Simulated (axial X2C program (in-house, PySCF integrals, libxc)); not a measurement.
# Testing model relations on FeAt

A bond curve at the PBE0 level, 2c, was computed with an axial X2C code built on PySCF integrals (basis At dyall-cv3z [12s14p10d5f1g], Fe dyall-cv3z [9s10p6d3f2g] (cores contracted in-house)) for the state Ω = 9/2 (⟨Sz⟩ = 2.46, ⟨Lz⟩ = 2.04 at PBE0). Its fit gives Re = 2.6444 Å, ωe = 205.4 cm⁻¹, ωexe = 0.569 cm⁻¹ and αe = 2.011e-04 cm⁻¹; the masses are 209.9871 and 55.9349 u. Two-component means X2C with spin–orbit coupling and atomic mean-field Coulomb and Gaunt terms.

Find the reduced mass, Be and the force constant.

From the PBE0 values: μ = 44.1694 u. Be = 16.8576/(μ Re²) = 0.05458 cm⁻¹. k = 5.8918×10⁻⁷ μ ωe² = 1.1 mdyn/Å.

The dipole moment p changes by 4.57 D/Å at Re. What harmonic infrared intensity follows?

I = 42.256 × (dp/dR)²/μ = 20 km/mol.

Where do the fundamental and the first overtone lie?

ν(1←0) = ωe − 2ωexe = 204.3 cm⁻¹; ν(2←0) = 2ωe − 6ωexe = 407.4 cm⁻¹.

A Morse curve ties αe to the other constants (Pekeris). How well does that hold?

αe(Morse) = 6Be²/ωe × (√(ωexe/Be) − 1) = 1.939e-04 cm⁻¹; the PBE0 curve gives 2.011e-04 cm⁻¹, a ratio of 0.96.

Estimate the centrifugal constant by the Kratzer relation.

D = 4Be³/ωe² = 1.54e-08 cm⁻¹.

The state is a single determinant with fixed occupations, the lowest that a limited PBE0 search found. Density functionals use the spin component along the axis (collinear). The functionals have no current-density term, which raises determinants with orbital currents, atoms included. With several unpaired electrons one determinant need not be a pure state. A state of lower Ω lies just above, and one determinant can place such states too high, so the state shown need not be the lowest. The search has Ω = 7/2 only 0.00 eV up. The lowest spin-free determinant has another configuration (M_S = 5/2, Λ = 0), so the order of states is uncertain and this need not be the ground state.

Run time: the calculation behind this (2 atoms in its input) needed 11 s of wall time on one thread of AMD EPYC 9B45 (Zen 5). The host was shared, so the time is rough.
